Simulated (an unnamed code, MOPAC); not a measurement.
Species: C₄H₆B, charge 0, multiplicity 2. SMILES: [C]#CB(C)C

Atoms: C1, C2, B3, C4, C5, H6, H7, H8, H9, H10, H11. Bonds: C1-C2, C2-B3, B3-C4, B3-C5, C4-H6, C4-H7, C4-H8, C5-H9, C5-H10, C5-H11.

Bond lengths (Å) and angles (degrees) optimised at PM7 with MOPAC; HF/6-31G* with the unnamed code; B3LYP/LANL2DZ with the unnamed code; B3LYP/6-31G* with the unnamed code, each started from the B3LYP-D3(BJ)/def2-TZVP structure (unnamed code) of the last column. A row stands for all coordinates that are equal there; 11 of 23 kinds are shown. 6-31G* holds six Cartesian d functions. No wavenumbers were computed at B3LYP/LANL2DZ, so these may be saddle points.

```json
[
 {"coordinate": "C1-C2", "PM7": "1.205", "HF/6-31G*": "1.227", "B3LYP/LANL2DZ": "1.295", "B3LYP/6-31G*": "1.281", "B3LYP-D3(BJ)/def2-TZVP": "1.272"},
 {"coordinate": "C2-B3", "PM7": "1.498", "HF/6-31G*": "1.547", "B3LYP/LANL2DZ": "1.515", "B3LYP/6-31G*": "1.502", "B3LYP-D3(BJ)/def2-TZVP": "1.496"},
 {"coordinate": "B3-C4", "PM7": "1.590", "HF/6-31G*": "1.582", "B3LYP/LANL2DZ": "1.590", "B3LYP/6-31G*": "1.587", "B3LYP-D3(BJ)/def2-TZVP": "1.577"},
 {"coordinate": "B3-C5", "PM7": "1.590", "HF/6-31G*": "1.582", "B3LYP/LANL2DZ": "1.582", "B3LYP/6-31G*": "1.581", "B3LYP-D3(BJ)/def2-TZVP": "1.571"},
 {"coordinate": "C4-H6", "PM7": "1.098", "HF/6-31G*": "1.093", "B3LYP/LANL2DZ": "1.104", "B3LYP/6-31G*": "1.102", "B3LYP-D3(BJ)/def2-TZVP": "1.098"},
 {"coordinate": "C4-H7", "PM7": "1.094", "HF/6-31G*": "1.085", "B3LYP/LANL2DZ": "1.095", "B3LYP/6-31G*": "1.094", "B3LYP-D3(BJ)/def2-TZVP": "1.089"},
 {"coordinate": "C4-H8", "PM7": "1.093", "HF/6-31G*": "1.086", "B3LYP/LANL2DZ": "1.098", "B3LYP/6-31G*": "1.097", "B3LYP-D3(BJ)/def2-TZVP": "1.093"},
 {"coordinate": "C5-H11", "PM7": "1.092", "HF/6-31G*": "1.086", "B3LYP/LANL2DZ": "1.098", "B3LYP/6-31G*": "1.096", "B3LYP-D3(BJ)/def2-TZVP": "1.092"},
 {"coordinate": "C1-C2-B3", "PM7": "180.0", "HF/6-31G*": "180.0", "B3LYP/LANL2DZ": "164.1", "B3LYP/6-31G*": "164.7", "B3LYP-D3(BJ)/def2-TZVP": "165.3"},
 {"coordinate": "C2-B3-C4", "PM7": "119.9", "HF/6-31G*": "119.2", "B3LYP/LANL2DZ": "117.5", "B3LYP/6-31G*": "118.5", "B3LYP-D3(BJ)/def2-TZVP": "118.4"},
 {"coordinate": "C2-B3-C5", "PM7": "119.8", "HF/6-31G*": "119.1", "B3LYP/LANL2DZ": "121.3", "B3LYP/6-31G*": "121.0", "B3LYP-D3(BJ)/def2-TZVP": "120.7"}
]
```

Mean signed difference of all 10 bond lengths from B3LYP-D3(BJ)/def2-TZVP: PM7 -0.002 Å, HF/6-31G* -0.001 Å, B3LYP/LANL2DZ 0.010 Å, B3LYP/6-31G* 0.006 Å.
